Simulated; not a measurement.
`BCC(Cl)Cl` + `N=CO` → `BOC=N` + `CC(Cl)Cl`  (ligand exchange at a B–C bond)

Program: an electronic-structure code. Geometries: PBE0-D4/def2-TZVP. ΔE: electronic, gas phase. CCSD(T)/CBS adds triple-zeta CCSD(T) − MP2 to the extrapolated MP2 energy (def2 sets, frozen cores). This one scheme is used for every species. Functionals use def2-TZVPP. Each species was taken in one conformer, which may not be the lowest.

| species | B2PLYP energy (Eh) |
| --- | --- |
| `BCC(Cl)Cl` | -1024.14894 |
| `N=CO` | -169.82552 |
| `BOC=N` | -195.27352 |
| `CC(Cl)Cl` | -998.74453 |

Question: Work out ΔE.

Answer: ΔE = (-195.27352) + (-998.74453) − (-1024.14894) − (-169.82552) = -0.04359 Eh = -27.4 kcal/mol. CCSD(T)/CBS gives -26.5 kcal/mol.

Question: What do rigid-rotor, harmonic-oscillator terms from PBE0-D4/def2-TZVP frequencies (298.15 K, 1 bar) make of the CCSD(T)/CBS value? (Best estimate.)

Answer: the program gave: ΔZPE = +1.0 kcal/mol, ΔH = -25.7 kcal/mol, ΔS = -3 J/(mol·K), ΔG = -25.5 kcal/mol.

Largest T1 diagnostic among the species: 0.015.

At CCSD(T), def2-SVP lies −2.9 kcal/mol from the extrapolated value and def2-TZVPP −0.3 kcal/mol. In def2-TZVPP, CCSD(T) changes the Hartree–Fock value by +1.8 kcal/mol (the triples alone add +0.1 kcal/mol) and MP2 changes it by +2.1 kcal/mol. Leaving LDA and LC-ωPBE aside and taking each functional with its dispersion term where it has one, the values, not all of them listed here, spread over 3.0 kcal/mol, from B2PLYP to revPBE-D4.

Wall-clock times of runs on species here (6 to 10 atoms): revPBE-D4/def2-TZVPP single point (4 runs), 0.75 to 2.4 s each; CCSD(T)/def2-SVP single point (4 runs), 0.55 to 4 s each; PBE0-D4/def2-TZVP relaxation (4 runs), 8 to 34 s each; PBE0-D4/def2-TZVP vibrational analysis (4 runs), 23 s to 2.4 min each. They ran on 2 to 4 threads of Arm Neoverse V1 or Arm Neoverse V2. The hosts were shared with other jobs. The program was a development build.
